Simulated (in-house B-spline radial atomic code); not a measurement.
Whole-atom quantities along the 84-electron series, configuration [Xe] 4f14 5d10 6s2 6p4. Computed with a B-spline radial code for spherical atoms: non-relativistic Hartree-Fock, average of the configuration, point nuclei.

This level leaves out relativity, spin-orbit splitting included, which matters for heavy ions.

```tsv
ion	Z	E/Z² (Eh)	Σ<r²> (bohr²)	n(0)/Z³ (bohr⁻³)	Lamb diamagnetic shielding (ppm)	repulsion over attraction
Po	84	-2.9303	81.617	0.71922	10392.6	0.15916
At+	85	-2.9435	68.686	0.71956	10554.3	0.15844
Rn2+	86	?	?	?	?	?
Fr3+	87	-2.9692	53.789	0.72021	10876	0.15681
Ra4+	88	-2.9818	48.812	0.72054	11036.3	0.15593
Ac5+	89	-2.9942	44.746	0.72085	11196.4	0.15504
Th6+	90	-3.0065	41.334	0.72116	11356.3	0.15412
Pa7+	91	?	?	?	?	?
U8+	92	-3.0305	35.874	0.72177	11675.4	0.15225
```

Question: Fill in the row of Rn2+.

Answer: E/Z² (Eh): -2.9564; Σ<r²> (bohr²): 60.122; n(0)/Z³ (bohr⁻³): 0.71989; Lamb diamagnetic shielding (ppm): 10715.4; repulsion over attraction: 0.15764.

Question: Fill in the row of Pa7+.

Answer: E/Z² (Eh): -3.0186; Σ<r²> (bohr²): 38.413; n(0)/Z³ (bohr⁻³): 0.72147; Lamb diamagnetic shielding (ppm): 11515.9; repulsion over attraction: 0.15319.

Question: With what power of Z does the column «Σ<r²> (bohr²)» change over this range?

Answer: A fit of the logarithm of its size against log Z from Z = 84 to 92 has slope -8.76. Unscreened non-relativistic hydrogenic orbitals would give -2.

Timing: 9 timed runs behind this took 0.09 to 0.16 s of wall time each (median 0.12 s), on one thread (processor not recorded).
